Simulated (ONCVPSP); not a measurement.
## Pseudopotential generation for zinc: ONCV, PBE, scalar-relativistic.

Input for ONCVPSP 4.0.1:

```
# ATOM AND REFERENCE CONFIGURATION
# atsym  z   nc   nv     iexc    psfile
  Zn 30.00    5    1        4      upf
#
#   n    l    f
    1    0    2.00
    2    0    2.00
    2    1    6.00
    3    0    2.00
    3    1    6.00
    3    2   10.00
#
# PSEUDOPOTENTIAL AND OPTIMIZATION
# lmax
    2
#
#   l,   rc,      ep,       ncon, nbas, qcut
    0    1.10    0.07    4    7    4.70
    1    1.00    0.35    4    8    9.50
    2    1.05    0.00    4    9   15.90
#
# LOCAL POTENTIAL
# lloc, lpopt,  rc(5),   dvloc0
    4    5    0.75    0.00
#
# VANDERBILT-KLEINMAN-BYLANDER PROJECTORs
# l, nproj, debl
    0    2    3.70
    1    2    3.70
    2    2    1.40
#
# MODEL CORE CHARGE
# icmod, fcfact, rcfact
    0    0.00    0.00
#
# LOG DERIVATIVE ANALYSIS
# epsh1, epsh2, depsh
   -3.00    5.00    0.02
#
# OUTPUT GRID
# rlmax, drl
    6.00    0.01
#
# TEST CONFIGURATIONS
# ncnf
    4
# nvcnf
#   n    l    f
    2
    3    2   10.00
    4    0    2.00
#
    2
    3    2   10.00
    4    0    1.00
#
    1
    3    2    9.00
#
    3
    3    2    9.00
    4    0    2.00
    4    1    1.00
#
```

Command:

```bash
oncvpsp.x < Zn.dat > Zn.out
```

The program printed (shortened: citation, most of the input echo, consistency checks and plot data are left out):

```
ONCVPSP  (Optimized Norm-Conservinng Vanderbilt PSeudopotential)
scalar-relativistic version 4.0.1

#   n    l    f        energy (Ha)
    1    0    2.00    -3.5083757E+02
    2    0    2.00    -4.3322074E+01
    2    1    6.00    -3.7653074E+01
    3    0    2.00    -5.5165634E+00
    3    1    6.00    -3.8332522E+00
    3    2   10.00    -1.1339389E+00

Reference configufation results
  iterations    26
  all-electron total energy (Ha)   -1.79497759D+03

Begin loop to  construct optimized pseudo wave functions
and semi-local pseudopoentials for all angular momenta

   Wellstate for l =  0  n =  5
     eigenvalue =   0.0700
     asymptotic potential =   0.5700
     half-point radius =  3.5201

   Wellstate for l =  0  n =  6
     eigenvalue =   3.7700
     asymptotic potential =   4.2700
     half-point radius =  2.3781

Calculating optimized projector #   1

 for l=   0

    Fraction of norm inside rc  0.025292
    Optimizing pswf for qcut=   4.70 a_B^-1,  ecut=  11.03 Ha

optimize: ERROR ps0norm > uunorm, code will stop
```

The run stopped because the continuity conditions at rc already need more norm inside rc than the all-electron wave has, so norm conservation cannot be met.

The run took about 0.26 s on one core of a shared server CPU.
